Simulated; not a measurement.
Consider the ligand exchange at the Sn–O bond: `O=C[O][SnH3]` + `OC(F)(F)F` → `FC(F)(F)[O][SnH3]` + `O=CO`.

Gas-phase electronic energies from the program, PBE0-D4/def2-TZVP geometries. CCSD(T)/CBS adds triple-zeta CCSD(T) − MP2 to the extrapolated MP2 energy (def2 sets, frozen cores). This one scheme is used for every species. Functionals use def2-TZVPP. Elements past krypton have def2 core potentials. For Sn outer-core shells are correlated without core-valence functions, which leaves a few kJ/mol of doubt a bond. One conformer a species, not always the lowest.

`O=C[O][SnH3]`:

Cartesian coordinates in Å:
```
O 0.926 -1.135 0.931
C 1.493 -0.276 0.288
O 0.874 0.611 -0.434
Sn -1.140 0.248 -0.249
H 2.589 -0.178 0.264
H -1.594 0.493 1.365
H -1.485 -1.277 -0.902
H -1.663 1.515 -1.263
```

`OC(F)(F)F`:

Cartesian coordinates in Å:
```
O -0.356 1.017 -0.172
C -0.071 -0.288 -0.049
F 1.090 -0.611 -0.634
F -1.037 -0.983 -0.619
F 0.029 -0.667 1.232
H 0.345 1.532 0.242
```

`FC(F)(F)[O][SnH3]`:

Z-matrix (Å, degrees):
```
C
F 1 1.361
F 1 1.348 2 105.5
F 1 1.333 2 107.0 3 113.7
O 1 1.309 2 112.5 3 -123.6
Sn 5 2.012 1 121.9 2 37.6
H 6 1.696 5 105.4 1 -80.2
H 6 1.696 5 106.2 1 41.6
H 6 1.694 5 100.0 1 161.2
```

`O=CO`:

```xyz
5

O     0.725    0.913   -0.652
C    -0.184    0.358   -0.111
O    -0.124   -0.857    0.440
H    -1.196    0.770    0.008
H     0.779   -1.185    0.315
```

| level | ΔE (kcal/mol) |
| --- | --- |
| r2SCANh-D4 | 1.3 |
| CCSD/def2-SVP | 0.6 |

What does CCSD(T)/CBS give? (Best estimate.)

The calculation gave: +1.5 kcal/mol. The listed levels differ from it by -0.2, -0.9 kcal/mol.

Largest T1 diagnostic among the species: 0.017.

Leaving LDA and LC-ωPBE aside and taking each functional with its dispersion term where it has one, the values, not all of them listed here, spread over 1.6 kcal/mol, from CAM-B3LYP-D4 to PBE-QIDH. LDA lies +1.1 kcal/mol from PBE without D4. In def2-TZVPP, CCSD(T) changes the Hartree–Fock value by +1.6 kcal/mol (the triples alone add +0.5 kcal/mol) and MP2 changes it by +1.7 kcal/mol.

CCSD(T)/CBS has its own doubt, a few kJ/mol and more with outer-core shells, so smaller differences from it don't rank the levels.

Wall-clock times of runs on species here (5 to 9 atoms): LC-wPBE/def2-TZVPP single point (2 runs), 1.6 to 3.5 s each on 2 threads; CAM-B3LYP-D4/def2-TZVPP single point (4 runs), 1.6 to 4.3 s each on 2 to 4 threads; B3LYP-D4/def2-TZVPP single point (4 runs), 2 to 6 s each on 2 to 4 threads; CCSD(T)/def2-SVP single point (4 runs), 1.2 to 14 s each on 2 to 4 threads; PBE0-D4/def2-TZVP relaxation (4 runs), 11 to 49 s each on 2 to 4 threads; PBE0-D4/def2-TZVP vibrational analysis (4 runs), 51 s to 2.8 min each on 2 to 4 threads. They ran on AMD EPYC or Arm Neoverse V1 (where recorded). Some hosts were shared with other jobs. The program was a development build.
